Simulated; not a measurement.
Tm3+, configuration [Xe] 4f12. All-electron calculation, scalar-relativistic Kohn-Sham, SCAN, spin-unpolarised, spherical densities, finite nucleus; meta-GGA in the generalised Kohn-Sham scheme; Fermi nuclear charge, rms radius 5.2256 fm. Program: a radial shooting solver on a logarithmic mesh with Libxc functionals.

Unscreened Slater integrals over Kohn-Sham orbitals (cm^-1).

| integral | value |
|---|---|
| F0(4f,4f) | 274210 |
| F2(4f,4f) | 128740 |
| F4(4f,4f) | 80459 |
| F6(4f,4f) | 57796 |
| F0(4f,5p) | 169050 |
| F2(4f,5p) | 56914 |
| G2(4f,5p) | 29243 |
| G4(4f,5p) | 22572 |
| F0(4f,5s) | 190700 |
| G3(4f,5s) | 34748 |
| F0(4f,4d) | 305070 |
| F2(4f,4d) | 145310 |
| F4(4f,4d) | 92545 |
| G1(4f,4d) | 170000 |
| G3(4f,4d) | 106920 |
| G5(4f,4d) | 75637 |
| F0(5p,5p) | 140360 |
| F2(5p,5p) | 75730 |
| F0(5p,5s) | 150360 |
| G1(5p,5s) | 100360 |
| F0(5p,4d) | 176230 |
| F2(5p,4d) | 47972 |
| G1(5p,4d) | 13024 |
| G3(5p,4d) | 12715 |
| F0(5s,5s) | 163550 |
| F0(5s,4d) | 200910 |
| G2(5s,4d) | 20547 |
| F0(4d,4d) | 346680 |
| F2(4d,4d) | 176120 |
| F4(4d,4d) | 117840 |

Derived for the open shells (J is the average intra-shell exchange parameter used in DFT+U). 4f: F4/F2 = 0.625, F6/F2 = 0.449, J = (286 F2 + 195 F4 + 250 F6)/6435 = 10410 cm^-1.

Time and hardware: the run behind this took 0.13 s of wall time on one thread (processor not recorded).
